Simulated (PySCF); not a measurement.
## C₅H₈N₂Si: full NMR table

```yaml
Formula: C5H8N2Si
SMILES: C=N[SiH2]n1cccc1
Point_group_of_the_computed_structure: C1
Degrees_of_unsaturation: 4
Carbon_signals: 3
Proton_signals: 5
```

Numbering as in the mapped SMILES `[CH2:1]=[N:2][SiH2:3][n:4]1[cH:5][cH:6][cH:7][cH:8]1`; H(Xn) means a hydrogen on atom n. Ha(C1) is cis to Si3; Hb(C1) is trans to Si3.

Calculated, not measured (PySCF): shielding tensors at PBE0/pcSseg-1 (GIAO), geometry: GFN2-xTB. Non-relativistic Hamiltonian, fast rotation and ring inversion assumed for equivalent nuclei, one computed conformer, isolated molecule.

Scale: 1H, 13C, 29Si vs TMS; 15N against NH3 (reference shieldings calculated alike).

```tsv
carbon	δC, type	δH (multiplicity)	HMBC from (2–3 bonds)	span of the C tensor (ppm)
C1	172.2, CH2	Ha(C1) 8.80 (m); Hb(C1) 8.67 (m)	H(Si3)	203
C5/C8	127.1, CH	7.00 (m)	H(C5)/H(C8), H(C6)/H(C7), H(Si3)	160
C6/C7	117.5, CH	6.62 (m)	H(C5)/H(C8), H(C6)/H(C7)	177
```

Other nuclei:
| atoms | nucleus | environment | δ (ppm) | σ (ppm) |
| --- | --- | --- | --- | --- |
| H(Si3) | 1H | hydrogen on a silicon bonded to 2 N | 5.68 | 26.04 |
| Si3 | 29Si | silicon bonded to 2 N, 2 H | -37.7 | 386.9 |
| N2 | 15N | imine nitrogen | 419.3 | -151.6 |
| N4 | 15N | pyrrole-type ring nitrogen | 177.2 | 90.5 |

1. Carbon types of the structure: 4 × CH, 1 × CH2, leaving 2 H on heteroatoms.
2. δC 172.2: C=N carbon.
3. δC 127.1: aromatic CH next to a ring nitrogen.
4. δC 117.5: aromatic CH.
5. δH 8.80, 8.67: hydrogen on a C=N carbon.
6. δH 6.62: hydrogen on an aromatic CH; it sits in the deshielding region of the aromatic ring current.

Shifts are as computed. Against solution values, carbons near 30 ppm lie about +3 ppm off and those near 130 ppm about +5 ppm. Of 1211 compounds with measured shifts, 218 miss one by over three times the rms of a fit or turn the order of signals round; such compounds aren't used in these exercises. Experimental scales use liquid or dissolved standards, which lie at an offset from isolated NH3 (liquid NH3: subtract about 20 ppm). Unscaled 15N shifts of sp2 nitrogen come out 20 to 40 ppm too high even then. Multiplicities follow the n + 1 count of equivalent neighbours, as no J values were calculated; m marks all less simple cases, F and P coupling included.

Time and hardware: the PBE0/pcSseg-1 NMR shielding run behind this (16 atoms in its input) took 49 s (wall time) on one thread of Arm Neoverse V1, with a peak memory of 0.82 GiB. The host was shared with other jobs, which can slow a run.
